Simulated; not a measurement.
All-electron atom: Fr4+ in [Hg] 6p3.

Method: non-relativistic Kohn-Sham, r2SCAN, spin-polarised, spherical densities, point nucleus; open shells are filled with parallel spins first (spin-orbit coupling, left out, can overturn this in heavy ions); meta-GGA in the generalised Kohn-Sham scheme; relativity is left out, which matters for an element this heavy; computed with a radial shooting solver on a logarithmic mesh with Libxc functionals.

Energy parts (Ry):
| part | energy |
|---|---|
| total | -44953.6152 |
| kinetic | 44944.1611 |
| electron-nucleus | -106532.5608 |
| Hartree | 17430.1772 |
| exchange-correlation | -795.3927 |

Orbitals (lengths in bohr, moments of r in powers of bohr; <r^-3> diverges for s and p1/2; r(90%) holds 90 % of the orbital's charge):
orbital  occ.  eigenvalue (Ry)  r(90%)   <1/r>  <r^-3>
1s up       1        -6580.528  0.0309   86.44       -
1s down     1        -6580.517  0.0309   86.44       -
2s up       1        -1130.332   0.112   20.45       -
2s down     1        -1130.330   0.112   20.45       -
2p up       3        -1090.809  0.0993   20.48   23610
2p down     3        -1090.803  0.0993   20.48   23610
3s up       1        -280.5519   0.266   8.017       -
3s down     1        -280.5496   0.266   8.017       -
3p up       3        -261.5246   0.258   7.969    5282
3p down     3        -261.5196   0.258   7.969    5282
3d up       5        -226.0483   0.232   7.904   951.4
3d down     5        -226.0428   0.232   7.904   951.4
4s up       1        -69.65801   0.560   3.585       -
4s down     1        -69.64952   0.560   3.585       -
4p up       3        -61.02125   0.568   3.500    1319
4p down     3        -61.01130   0.568   3.500    1319
4d up       5        -45.02674   0.583   3.333   215.2
4d down     5        -45.01572   0.583   3.333   215.2
4f up       7        -23.16738   0.607   3.063   52.54
4f down     7        -23.15555   0.607   3.063   52.56
5s up       1        -16.19961    1.19   1.598       -
5s down     1        -16.17520    1.19   1.595       -
5p up       3        -13.04248    1.26   1.503   280.6
5p down     3        -13.01998    1.26   1.502   279.8
5d up       5         -7.66879    1.49   1.286   36.13
5d down     5         -7.63487    1.48   1.292   36.36
6s up       1         -4.41445    2.64  0.6803       -
6s down     1         -4.13378    2.63  0.6904       -
6p up       3         -3.53393    2.91  0.6158   47.94
6p down     0         -3.24146    2.90  0.6215   49.48

The highest occupied level is 6p up at -48.082 eV. Spin moment in Bohr magnetons: 3. Summed over all electrons, <r^2> = 46.77 bohr^2, which gives a Langevin (diamagnetic) susceptibility term of -37 x 10^-6 cm^3/mol. The spin density at the nucleus is -1.935 e/bohr^3 (1s -0.428, 2s 0.082, 3s 0.201, 4s 0.188, 5s 1.172, 6s -3.150).

Run time: the calculation behind this took 0.25 s of wall time on one thread (processor not recorded).
